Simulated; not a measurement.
**Calibrating B2PLYP/def2-TZVPP on molecular compounds of Cd**

The vertical ionisation energy (cation less neutral) in eV of 8 molecular compounds of Cd: x at B2PLYP/def2-TZVPP, y at CCSD(T)/def2-TZVPP. Shapes, held fixed at every level: PBE0-D4/def2-TZVP. Flexible molecules stand in one conformer, not always the lowest. Programs: an electronic-structure code.

| molecule | x (eV) | y (eV) |
| --- | --- | --- |
| C3H9CdNS (SMILES C[S][Cd][N](C)C) | 7.46 | 7.48 |
| C2H7CdNO (SMILES C[N](C)[Cd][OH]) | 7.75 | 7.75 |
| C4H10Cd (SMILES [CH3][Cd][CH](C)C) | 8.07 | 8.18 |
| CH3CdClS (SMILES C[S][Cd][Cl]) | 9.02 | 9.02 |
| C3H8CdO2 (SMILES CC(C)[O][Cd][OH]) | 9.31 | ? |
| Cd(CH3)(OH) | 10.09 | 10.01 |
| Cd(OH)2 | 10.72 | 10.62 |
| CdBrF (SMILES [F][Cd][Br]) | 11.10 | 11.03 |

Q: Fit y = c + s·x to the known rows and predict y for C3H8CdO2.

A: 
1. Means of the 7 rows: x = 9.1729, y = 9.156.
2. Σ(Δx)² = 13.147, Σ(Δx·Δy) = 12.628, so the slope is 12.628/13.147 = 0.96052.
3. Intercept: 9.156 − (0.96052) × 9.1729 = 0.345. The largest residual of the fit is 0.084.
4. C3H8CdO2: 0.345 + 0.96052 × 9.31 = 9.29 eV.

CCSD(T)/def2-TZVPP gives 9.31 eV, so the prediction is off by -0.02 eV, within the largest residual. Uncorrected, B2PLYP/def2-TZVPP misses C3H8CdO2 by 0.00 eV, and the other rows by 0.05 on average. The line makes this one worse. Left out in turn, the other rows are missed by 0.05 eV on average, hardly better than no correction. Cations run unrestricted. For atoms past krypton def2 sets carry core potentials with scalar relativity. Relativity is left out for Br. Outer-core shells of Br, Cd are correlated, in sets that cover them unevenly.

Timing: 16 timed runs behind this (inputs of 3 to 15 atoms) took 0.91 s to 10 min of wall time each (median 8.3 s), on 2 to 4 threads of various AMD EPYC and Arm Neoverse processors (where recorded), plus one NVIDIA H100 GPU for 7 of the runs. Launch command of the longest: `dft run in.yaml --threads 4 --pin off --events-out ev --progress --plain --max-ram 11315MiB`. Some hosts and some GPUs were shared, so the times are rough. The program was a development build.
